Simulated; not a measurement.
Reactions of C6H6, SMILES `C#CC1C=C1C`.

Isolated molecules relaxed with PBE0-D4/def2-TZVP; ΔE leaves out vibrations. CBS: MP2 limit from def2 TZ/QZ plus the TZ coupled-cluster correction, frozen cores. This one scheme is used for every species, atoms too. Functionals use def2-TZVPP. No spin–orbit coupling; open shells (•) take unrestricted orbitals. Spin–orbit coupling would lower the free atoms: a little for C. def2 core potentials past Kr. Bonds to Sb are less sure, by a few kJ/mol each and by 10 to 20 or more in all where they break to atoms, as the def2 sets lack core-valence functions.

| reaction | HF/CBS(def2) (eV) | PBE0-D4 (eV) | CCSD(T)/CBS(def2) (eV) |
| --- | --- | --- | --- |
| `C#CC1C=C1C` + H–F → `CC1=CC1F` + `C#C` | 0.22 | 0.43 | 0.45 |
| `C#CC1C=C1C` → 6 C• + 6 H• | 40.23 | 55.96 | 54.93 |
| `C#CC1C=C1C` → `C1=CC2C3C1C23` | -0.63 | -1.26 | -1.00 |
| `C#CC1C=C1C` + H₂ → `CC1=CC1` + `C#C` | -0.45 | -0.19 | -0.26 |
| `C#CC1C=C1C` + `[OH][SbH2]` → `C#C[O][SbH2]` + `CC1=CC1` | 0.60 | 0.60 | 0.74 |
| `C#CC1C=C1C` → `C12C3C1C1C2C31` | 1.28 | 0.37 | 0.79 |
| `C#CC1C=C1C` + CH₃NH₂ → `C#CNC` + `CC1=CC1` | 0.35 | 0.33 | 0.44 |

Largest T1 diagnostic: 0.015, for `C#C[O][SbH2]`.

Wall times of runs on species here (2 to 12 atoms): PBE0-D4/def2-TZVPP single point (12 runs), 0.05 to 3.2 s each; PBE0-D4/def2-TZVP vibrational analysis (11 runs), 0.15 s to 2.9 min each. They ran on 2 to 4 threads of various AMD EPYC and Arm Neoverse processors (where recorded). Some hosts were shared, and the program was a development build.
